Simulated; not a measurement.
## Molecular dynamics of BF$_{2}$H$_{3}$O

Input file:

```yaml
crystal:
  periodic: [false, false, false]
  atoms:
    - { symbol: B, position_ang: [0.009703, 0.232602, 0.120161] }
    - { symbol: O, position_ang: [0.010572, -0.097126, 1.612048] }
    - { symbol: H, position_ang: [-0.866069, -0.39056, 1.905024] }
    - { symbol: F, position_ang: [1.128573, -0.145437, -0.504084] }
    - { symbol: F, position_ang: [-1.174025, -0.031301, -0.465586] }
    - { symbol: H, position_ang: [0.087415, 1.600295, 0.369072] }
    - { symbol: H, position_ang: [0.015532, 1.112327, 1.288964] }
basis:
  gaussian: { orbitals: def2-mTZVP }
hamiltonian:
  xc: cam_b3lyp
  dispersion: d4
md:
  timestep: 0.5
  n_steps: 200
  ensemble: nve
  temperature: 300.0
  initial_velocities: maxwell_boltzmann
  seed: 9458
```

Command:

```bash
$ dft run input.yaml --threads 2 --pin off --max-ram 3072MiB --backend cpu --events-out ev --progress --plain --runs-dir out
```

It starts at the highest image of a converged band. Of that band: Neighbouring images differ by up to 1.7 eV, so the band resolves the path poorly. A vibrational analysis at the climbing image gives one clearly imaginary mode, 1603i cm⁻¹: a first-order saddle point.

Output, in part (step lines, the closing report, with atoms numbered from 0):

```
md step     0: t =     0.00 fs  T =   300.0 K  F+E_penalty+E_count = -8209.06260213 eV  E_kin = 0.193890 eV  conserved = -8208.86871214 eV  (26 SCF iters)
[... lines left out ...]
Total energy: -8209.83703653 eV, -301.7059462650 hartree
Atom 0 at     0.030866     0.274289    -1.254866 Å, force    -0.636618     0.546055    -0.721147 eV/Å
Atom 1 at    -0.190365    -0.399240     2.844928 Å, force     2.128553     0.720036    -0.854516 eV/Å
Atom 2 at    -1.075693    -0.587862     2.561801 Å, force    -0.664876    -0.060432    -0.643748 eV/Å
Atom 3 at     1.112096     0.009597    -0.648523 Å, force     3.040728    -0.545787     0.645312 eV/Å
Atom 4 at    -0.996282     0.170541    -0.508921 Å, force    -2.736066    -0.229913     1.361123 eV/Å
Atom 5 at    -0.116739     0.647536    -2.323304 Å, force     0.322891     0.232412    -1.242258 eV/Å
Atom 6 at     0.352152    -0.115776     2.041438 Å, force    -1.454612    -0.662371     1.455235 eV/Å
Dipole moment:    -0.112727     0.080135    -0.616870 e Å
```

The steps, from the saved trajectory:

| time (fs) | T (K) | potential energy less start (eV) | conserved less start (meV/atom) |
| --- | --- | --- | --- |
| 0.0 | 300 | 0.000 | 0.00 |
| 3.0 | 282 | 0.012 | 0.07 |
| 6.0 | 538 | -0.154 | -0.06 |
| 9.0 | 845 | -0.351 | 0.22 |
| 12.0 | 1428 | -0.730 | -0.10 |
| 15.0 | 1952 | -1.069 | -0.25 |
| 18.0 | 1959 | -1.070 | 0.25 |
| 21.0 | 1672 | -0.887 | -0.09 |
| 24.0 | 1408 | -0.717 | -0.16 |
| 27.0 | 1328 | -0.662 | 0.29 |
| 30.0 | 1546 | -0.806 | -0.03 |
| 33.0 | 1839 | -0.997 | -0.36 |
| 36.0 | 1527 | -0.793 | 0.09 |
| 39.0 | 1082 | -0.505 | 0.10 |
| 42.0 | 1318 | -0.661 | -0.33 |
| 45.0 | 1610 | -0.848 | -0.15 |
| 48.0 | 1489 | -0.768 | -0.03 |
| 51.0 | 1279 | -0.635 | -0.36 |
| 54.0 | 1092 | -0.513 | -0.11 |
| 57.0 | 1266 | -0.624 | 0.08 |
| 60.0 | 1833 | -0.994 | -0.54 |
| 63.0 | 1777 | -0.957 | -0.37 |
| 66.0 | 1325 | -0.662 | 0.06 |
| 69.0 | 1297 | -0.647 | -0.33 |
| 72.0 | 1500 | -0.778 | -0.35 |
| 75.0 | 1485 | -0.765 | 0.02 |
| 78.0 | 1516 | -0.789 | -0.41 |
| 81.0 | 1242 | -0.611 | -0.24 |
| 84.0 | 1166 | -0.559 | 0.05 |
| 87.0 | 1471 | -0.759 | -0.27 |
| 90.0 | 1646 | -0.872 | -0.32 |
| 93.0 | 1364 | -0.687 | 0.04 |
| 96.0 | 1283 | -0.637 | -0.18 |
| 99.0 | 1415 | -0.722 | -0.22 |

All steps were run. The conserved energy stayed within 0.63 meV per atom of its start (net change -0.28 meV per atom), so the integration is sound. The kinetic energy rose, since the run started high on the potential surface and went downhill. It ends in pieces (BF2H + H2O), so much of that is their flight and rotation, not heat. A run of 0.1 ps of so small a system gives no equilibrium averages. The orbitals stay closed-shell, which can raise the energy where a bond breaks towards radicals; this wasn't checked here.

Between its relaxed ends the band would form B1–H6, O2–H7 and break H6–H7. These pairs go: B1–H6 1.39 → 1.14 Å, O2–H7 1.25 → 1.01 Å, H6–H7 1.04 → 4.46 Å. In the last frame they stand as after the step (other bonds may differ from the relaxed reactants and products). Also parted: B1–O2 1.53 → 4.16 Å. It ends as BF2H + H2O. Pairs count as bonded within 1.25 times the sum of covalent radii (0.12 Å more for H–H).

Last frame:

```xyz
7
Properties=species:S:1:pos:R:3
B 0.031 0.274 -1.255
O -0.190 -0.399 2.845
H -1.076 -0.588 2.562
F 1.112 0.010 -0.648
F -0.996 0.171 -0.509
H -0.117 0.647 -2.323
H 0.352 -0.116 2.041
```

Time of the run: 6.8 min on 2 threads of Intel(R) Xeon(R) Platinum 8259CL CPU @ 2.50GHz (Skylake/Cascade Lake) (shared host), peak memory 0.23 GiB.
